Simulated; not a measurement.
Reactions of C$_{4}$H$_{8}$AlN (`C=C(C)[C](=N)[AlH2]`).

Program: an electronic-structure code. Geometries: PBE0-D4/def2-TZVP. ΔE: electronic, gas phase. CCSD(T)/CBS adds triple-zeta CCSD(T) − MP2 to the extrapolated MP2 energy (def2 sets, frozen cores). This one scheme is used for every species, atoms too. DFT in def2-TZVPP. No spin–orbit coupling; open shells (•) take unrestricted orbitals. Spin–orbit coupling would lower the free atoms: a little for Al, C. One conformer a species, not always the lowest.

```csv
reaction,CCSD(T)/CBS(def2) (eV)
`C=C(C)[C](=N)[AlH2]` → `C=[C]([AlH2])C(C)=N`,-0.30
`C=C(C)[C](=N)[AlH2]` + CH₃OH → `C=C(C)OC` + `N=[CH][AlH2]`,0.25
`C=C(C)[C](=N)[AlH2]` + HCl → `C=C(C)Cl` + `N=[CH][AlH2]`,0.41
`C=C(C)[C](=N)[AlH2]` + H₂O → `N=[C](O)[AlH2]` + propene,?
`C=C(C)[C](=N)[AlH2]` → Al• + 4 C• + 8 H• + N•,?
`C=C(C)[C](=N)[AlH2]` + H₂ → `N=[CH][AlH2]` + propene,-0.28
```

**Question.** Fill in the missing values. (An estimate is asked.)

**Answer.** The calculation gave: `C=C(C)[C](=N)[AlH2]` + H₂O → `N=[C](O)[AlH2]` + propene: -0.11 eV; `C=C(C)[C](=N)[AlH2]` → Al• + 4 C• + 8 H• + N•: +55.51 eV.

Largest T1 diagnostic: 0.018, for Al•.

Wall times of runs on species here (2 to 14 atoms): PBE0-D4/def2-TZVPP single point (11 runs), 0.05 to 7 s each; PBE0-D4/def2-TZVP vibrational analysis (9 runs), 0.15 s to 2.7 min each. They ran on 2 to 4 threads of various Arm Neoverse and Intel Xeon processors (where recorded). Some hosts were shared, and the program was a development build.
